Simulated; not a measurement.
Consider the redistribution: `CCB(F)S` + `O[SiH](O)[SiH2][SiH3]` → `FB(S)[SiH2][SiH3]` + `CC[SiH](O)O`.

Isolated molecules relaxed with PBE0-D4/def2-TZVP; ΔE leaves out vibrations. CCSD(T)/CBS is the MP2 limit (def2-TZVPP, def2-QZVPP) plus CCSD(T) − MP2 in def2-TZVPP, frozen cores. Each species was taken in one conformer, which may not be the lowest.

```csv
species,CCSD(T)/CBS(def2) energy (Eh)
`CCB(F)S`,-602.17930
`O[SiH](O)[SiH2][SiH3]`,-1022.48921
`FB(S)[SiH2][SiH3]`,-1104.19650
`CC[SiH](O)O`,-520.46648
```

Problem. Work out ΔE.

Solution. ΔE = (-1104.19650) + (-520.46648) − (-602.17930) − (-1022.48921) = 0.00553 Eh = +14.5 kJ/mol.

Largest T1 diagnostic among the species: 0.015.

In def2-TZVPP, CCSD(T) changes the Hartree–Fock value by −4.5 kJ/mol (the triples alone add −0.9 kJ/mol) and MP2 changes it by −5.7 kJ/mol.

Wall times of runs on species here: CCSD(T)/def2-TZVPP single point (4 runs), 1.9 to 5.5 min each. They ran on 4 threads of various AMD EPYC and Arm Neoverse processors (where recorded). Some shared hosts; development build.
